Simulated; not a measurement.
Reactions of `[CH3][Al]([SH])[Cl]`.

Program: an electronic-structure code. Geometries: PBE0-D4/def2-TZVP. ΔE: electronic, gas phase. CBS: MP2 limit from def2 TZ/QZ plus the TZ coupled-cluster correction, frozen cores. This one scheme is used for every species, atoms too. DFT in def2-TZVPP. No spin–orbit coupling; open shells (•) take unrestricted orbitals. Spin–orbit coupling would lower the free atoms: a little for Al, C, Cl, S. Bonds to Br are less sure, by a few kJ/mol each and by 10 to 20 or more in all where they break to atoms, as the def2 sets lack core-valence functions. Scalar relativity is left out up to krypton. One conformer a species, not always the lowest.

```csv
reaction,CCSD(T)/CBS(def2) (kJ/mol)
`[CH3][Al]([SH])[Cl]` + HCl → `[CH3][Al]([Cl])[Cl]` + H₂S,?
`[CH3][Al]([SH])[Cl]` → `[SH][Al][Cl]`• + `[CH3]`•,363
`[CH3][Al]([SH])[Cl]` → `C[S][AlH][Cl]`,70
`[CH3][Al]([SH])[Cl]` + NH₃ → `[CH3][Al]([NH2])[SH]` + HCl,79
`[CH3][Al]([SH])[Cl]` + CH₃NH₂ → `C[NH][Al]([CH3])[Cl]` + H₂S,?
`[CH3][Al]([SH])[Cl]` + HBr → `[CH3][Al]([SH])[Br]` + HCl,-1
`[CH3][Al]([SH])[Cl]` → Al• + C• + Cl• + 4 H• + S•,2734
`[CH3][Al]([SH])[Cl]` + NH₃ → `[NH2][Al]([SH])[Cl]` + CH₄,-88
`[CH3][Al]([SH])[Cl]` + H₂S → `[SH][Al]([SH])[Cl]` + CH₄,-110
`[CH3][Al]([SH])[Cl]` + silanol → `[CH3][Al]([Cl])[O][SiH3]` + H₂S,?
```

Problem. Fill in the missing values. (An estimate is asked.)

Solution. The program gave: `[CH3][Al]([SH])[Cl]` + HCl → `[CH3][Al]([Cl])[Cl]` + H₂S: -47.3 kJ/mol; `[CH3][Al]([SH])[Cl]` + CH₃NH₂ → `C[NH][Al]([CH3])[Cl]` + H₂S: +22.7 kJ/mol; `[CH3][Al]([SH])[Cl]` + silanol → `[CH3][Al]([Cl])[O][SiH3]` + H₂S: -46.8 kJ/mol.

Largest T1 diagnostic: 0.018, for Al•.

Wall-clock times of runs on species here (2 to 12 atoms): PBE0-D4/def2-TZVPP single point (18 runs), 0.2 to 4.9 s each; PBE0-D4/def2-TZVP vibrational analysis (18 runs), 1.5 s to 3.7 min each. They ran on 2 to 4 threads of various AMD EPYC and Arm Neoverse processors (where recorded). Some hosts were shared with other jobs. The program was a development build.
